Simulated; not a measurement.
Bh I, 107 electrons, occupied as [Rn] 5f14 6d5 7s2 (the NIST ground configuration). Method: scalar-relativistic Kohn-Sham, MS2 meta-GGA, spin-polarised, spherical densities, finite nucleus; open shells are filled with parallel spins first (spin-orbit coupling, left out, can overturn this in heavy ions); meta-GGA in the generalised Kohn-Sham scheme; Fermi nuclear charge, rms radius 5.97 fm (estimated from 0.836 A^(1/3) + 0.57 fm); computed with a radial shooting solver on a logarithmic mesh with Libxc functionals.

Normalised radial functions P(r) = r R(r), r in bohr:

```
   r/bohr * 6p up, o 6p down, + 6d down (the largest magnitude, 1.03, reaches the edge; | marks zero, & curves that meet)
 0.001661                             &
 0.002288                             &
 0.003125                             +&
 0.004304                             +&
  0.00588                             + &
 0.008097                             + &
  0.01106                             +  &
  0.01523                             +    &
  0.02081                             |+   &
  0.02866                             | +  &
  0.03916                             |  &
  0.05392                           & |   +
  0.07367                       &     |   +
   0.1014                      &      |  +
   0.1386                            +&
   0.1909                        +    |        &
   0.2607                         +   |      &
   0.3591                     &       |  +
   0.4945               &             |        +
   0.6756                             |&   +
   0.9303                      +      |                    *o
    1.271             +               |                          &
     1.75          +                  |                 &
    2.391             +               |      &
    3.293                   +         | &
    4.499                       +     &
    6.195                           + &
    8.464                            +&
```

6p up: eigenvalue -44.287 eV, 4 radial nodes at r = 0.0484, 0.137, 0.308, 0.671 bohr, <r> = 1.34 bohr, 90 % of the charge inside 1.93 bohr. 6p down: eigenvalue -42.283 eV, 4 radial nodes at r = 0.0484, 0.137, 0.308, 0.670 bohr, <r> = 1.33 bohr, 90 % of the charge inside 1.90 bohr. 6d down (empty): eigenvalue -2.641 eV, 3 radial nodes at r = 0.126, 0.324, 0.783 bohr, <r> = 2.31 bohr, 90 % of the charge inside 3.75 bohr.

Cost: the calculation behind this took 0.38 s of wall time on one thread (processor not recorded).
